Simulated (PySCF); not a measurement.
Al2(mu-NMe2)2(H)4 (C4H16Al2N2), SMILES [N](C)([AlH2])C.[N](C)(C)[AlH2] (of the two monomers; the molecule is their bridged dimer), neutral, multiplicity 1.

Geometry: ωB97X-D3(BJ)/def2-SVP. The isomer is the one that the SMILES or the coordinates give; other isomers of the formula were not compared.

Computed with ωB97X-D3(BJ)/def2-SVP in PySCF.

Frequencies are harmonic and unscaled.

A small imaginary wavenumber (i) marks a very flat motion, where grid noise or a shallow saddle decides the sign.

Give all harmonic wavenumbers and intensities. (The exact figures need the calculation; the answer reports its results.)


| mode | ν (cm⁻¹) | IR (km/mol) | moving atoms (share of kinetic energy) |
|---|---|---|---|
| 1 | 27i | 5.2 | C 46 %, H 29 %, Al 24 % |
| 2 | 166 | 0.0 | C 66 %, H 34 % |
| 3 | 182 | 0.6 | H 59 %, C 20 %, Al 16 % |
| 4 | 215 | 0.0 | H 82 %, Al 9 % |
| 5 | 216 | 0.0 | H 43 %, C 35 %, Al 22 % |
| 6 | 218 | 0.0 | C 46 %, H 27 %, N 26 % |
| 7 | 231 | 0.0 | H 99 % |
| 8 | 237 | 0.0 | H 89 %, Al 8 % |
| 9 | 256 | 0.0 | C 56 %, H 22 %, N 12 %, Al 10 % |
| 10 | 280 | 7.6 | H 44 %, C 29 %, N 15 %, Al 12 % |
| 11 | 281 | 0.0 | H 68 %, Al 16 %, C 15 % |
| 12 | 304 | 0.0 | H 41 %, Al 37 %, C 18 % |
| 13 | 349 | 1.5 | C 38 %, Al 31 %, H 30 % |
| 14 | 385 | 0.0 | Al 62 %, H 20 %, C 15 % |
| 15 | 483 | 0.0 | N 50 %, Al 30 %, H 20 % |
| 16 | 495 | 0.0 | H 79 %, Al 20 % |
| 17 | 522 | 0.0 | H 100 % |
| 18 | 523 | 0.1 | H 33 %, C 28 %, N 23 %, Al 16 % |
| 19 | 537 | 0.0 | C 34 %, H 24 %, N 23 %, Al 18 % |
| 20 | 542 | 0.0 | H 94 % |
| 21 | 569 | 111.9 | H 66 %, Al 21 %, C 10 % |
| 22 | 587 | 118.2 | N 59 %, Al 24 %, H 17 % |
| 23 | 710 | 0.0 | H 85 %, N 13 % |
| 24 | 766 | 738.6 | H 83 %, Al 15 % |
| 25 | 770 | 568.6 | H 95 % |
| 26 | 789 | 0.0 | H 92 % |
| 27 | 972 | 200.4 | C 44 %, H 28 %, N 27 % |
| 28 | 995 | 0.0 | C 41 %, H 31 %, N 29 % |
| 29 | 1085 | 0.0 | H 68 %, C 26 % |
| 30 | 1085 | 18.5 | H 69 %, C 26 % |
| 31 | 1126 | 0.0 | H 80 %, C 20 % |
| 32 | 1127 | 0.0 | H 80 %, C 20 % |
| 33 | 1198 | 0.0 | N 54 %, C 29 %, H 17 % |
| 34 | 1200 | 0.0 | H 65 %, C 19 %, N 16 % |
| 35 | 1200 | 19.0 | H 65 %, C 19 %, N 16 % |
| 36 | 1211 | 139.1 | N 56 %, C 28 %, H 16 % |
| 37 | 1276 | 53.8 | H 48 %, N 28 %, C 24 % |
| 38 | 1280 | 0.0 | H 46 %, N 30 %, C 23 % |
| 39 | 1444 | 0.0 | H 87 %, C 13 % |
| 40 | 1448 | 0.2 | H 86 %, C 13 % |
| 41 | 1465 | 0.0 | H 97 % |
| 42 | 1467 | 0.0 | H 97 % |
| 43 | 1472 | 2.8 | H 84 %, C 16 % |
| 44 | 1475 | 0.0 | H 83 %, C 17 % |
| 45 | 1479 | 0.0 | H 97 % |
| 46 | 1481 | 40.0 | H 97 % |
| 47 | 1488 | 0.0 | H 96 % |
| 48 | 1489 | 28.1 | H 96 % |
| 49 | 1503 | 17.4 | H 96 % |
| 50 | 1505 | 0.0 | H 96 % |
| 51 | 1914 | 0.1 | H 95 % |
| 52 | 1917 | 269.2 | H 99 % |
| 53 | 1918 | 528.9 | H 95 % |
| 54 | 1927 | 0.0 | H 98 % |
| 55 | 3038 | 0.1 | H 97 % |
| 56 | 3039 | 49.7 | H 97 % |
| 57 | 3040 | 118.4 | H 97 % |
| 58 | 3042 | 0.0 | H 97 % |
| 59 | 3118 | 0.0 | H 90 %, C 10 % |
| 60 | 3118 | 94.4 | H 90 %, C 10 % |
| 61 | 3122 | 0.0 | H 90 %, C 10 % |
| 62 | 3122 | 0.1 | H 90 %, C 10 % |
| 63 | 3172 | 1.1 | H 91 %, C 9 % |
| 64 | 3172 | 7.9 | H 91 %, C 9 % |
| 65 | 3173 | 32.8 | H 91 %, C 9 % |
| 66 | 3174 | 0.2 | H 91 %, C 9 % |
